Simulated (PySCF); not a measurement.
Task: Give a PBE0-D3(BJ)/def2-SVP geometry of `[SiH3]C#C[SiH2]Br`.

Result: 
```
atom  x, y, z in Å
Si1    2.4457    0.3380    0.1999
C2     0.6313    0.0906    0.0314
C3    -0.5727   -0.0879   -0.1025
Si4   -2.3622   -0.3709   -0.3387
Br5   -3.4504   -0.0078    1.5648
H6     2.7224    1.7638    0.5348
H7     2.9617   -0.5506    1.2798
H8     3.0989   -0.0111   -1.0942
H9    -2.5954   -1.7829   -0.7402
H10   -2.8877    0.5717   -1.3608
```

Orientation and origin are arbitrary. Atoms count from 1 in this order. Si4 (SiH2 silicon) is tetrahedral (angles from 108.0° to 111.2°). Si1 (SiH3 silicon) is tetrahedral (angles from 108.7° to 110.1°). The 5 heavy atoms lie in one plane (0.005 Å rms).

Bonds between heavy atoms (Å): Si1–C2 1.839, C2≡C3 1.225, C3–Si4 1.827, Si4–Br5 2.222.

The calculation used PySCF, PBE0-D3(BJ)/def2-SVP geometry optimisation, gas phase.

Point group: near Cs, missed by 0.12 Å at most; the miss may be what the optimiser left on a soft mode. Whether it is a minimum is left open (no frequencies).

Time: 91 s of wall time; peak memory 0.51 GiB. Hardware: Intel Xeon Platinum 8488C, one thread, on a shared host. This is the geometry optimisation.
